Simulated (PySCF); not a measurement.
Isomers of C9H9FO2, mass 168.059 u with the commonest isotopes. Level of theory: PBE0-D3(BJ)/def2-SVP geometry optimisation, gas phase in PySCF. One conformer each, none proved a minimum here; rigid rotors.

**Question.** Order these by rotational constant A, smallest first.
A. `[CH3:1][CH2:2][O:3][C:4](=[O:5])[c:6]1[cH:7][cH:8][cH:9][c:10]([F:11])[cH:12]1` with C1–C2–O3–C4 179°, C2–O3–C4–O5 0°, O3–C4–C6–C7 -179°
B. `[CH3:1][CH2:2][O:3][C:4](=[O:5])[c:6]1[cH:7][cH:8][c:9]([F:10])[cH:11][cH:12]1` with C1–C2–O3–C4 179°, C2–O3–C4–O5 0°, O3–C4–C6–C7 179°
C. `[CH3:1][CH2:2][O:3][C:4](=[O:5])[c:6]1[cH:7][cH:8][cH:9][cH:10][c:11]1[F:12]` with C1–C2–O3–C4 83°, C2–O3–C4–O5 1°, O3–C4–C6–C7 179°

**Answer.** A (1721 MHz), C (2010 MHz), B (2606 MHz).

**Question.** Order these by radius of gyration √(Σ m r²/M), smallest first.
A. `[CH3:1][CH2:2][O:3][C:4](=[O:5])[c:6]1[cH:7][cH:8][c:9]([F:10])[cH:11][cH:12]1` with C1–C2–O3–C4 179°, C2–O3–C4–O5 0°, O3–C4–C6–C7 179°
B. `[CH3:1][CH2:2][O:3][C:4](=[O:5])[c:6]1[cH:7][cH:8][cH:9][cH:10][c:11]1[F:12]` with C1–C2–O3–C4 83°, C2–O3–C4–O5 1°, O3–C4–C6–C7 179°
C. `[CH3:1][CH2:2][O:3][C:4](=[O:5])[c:6]1[cH:7][cH:8][cH:9][c:10]([F:11])[cH:12]1` with C1–C2–O3–C4 179°, C2–O3–C4–O5 0°, O3–C4–C6–C7 -179°

**Answer.** B (2.523 Å), C (2.717 Å), A (2.840 Å).

**Question.** Order these by rotational constant B, largest first.
A. `[CH3:1][CH2:2][O:3][C:4](=[O:5])[c:6]1[cH:7][cH:8][c:9]([F:10])[cH:11][cH:12]1` with C1–C2–O3–C4 179°, C2–O3–C4–O5 0°, O3–C4–C6–C7 179°
B. `[CH3:1][CH2:2][O:3][C:4](=[O:5])[c:6]1[cH:7][cH:8][cH:9][cH:10][c:11]1[F:12]` with C1–C2–O3–C4 83°, C2–O3–C4–O5 1°, O3–C4–C6–C7 179°
C. `[CH3:1][CH2:2][O:3][C:4](=[O:5])[c:6]1[cH:7][cH:8][cH:9][c:10]([F:11])[cH:12]1` with C1–C2–O3–C4 179°, C2–O3–C4–O5 0°, O3–C4–C6–C7 -179°

**Answer.** B (599.8 MHz), C (531.9 MHz), A (434.0 MHz).

```csv
SMILES,point group,Ia (u·Å²),Ib (u·Å²),Ic (u·Å²),κ,μa (D),μb (D),μc (D)
CCOC(=O)c1ccccc1F,C1,251.41,842.63,1045.32,-0.85,0.91,0.76,0.31
CCOC(=O)c1ccc(F)cc1,near Cs,193.94,1164.53,1352.04,-0.95,1.06,1.67,0.01
CCOC(=O)c1cccc(F)c1,Cs,293.72,950.12,1237.47,-0.81,0.27,0.68,0.02
```

Run times: 3 timed runs behind this (PBE0-D3(BJ)/def2-SVP geometry optimisation; inputs of 21 atoms) took 2.1 to 8.4 min of wall time each, on 2 threads of various AMD EPYC and Intel Xeon processors. The hosts were shared, so the times are rough.
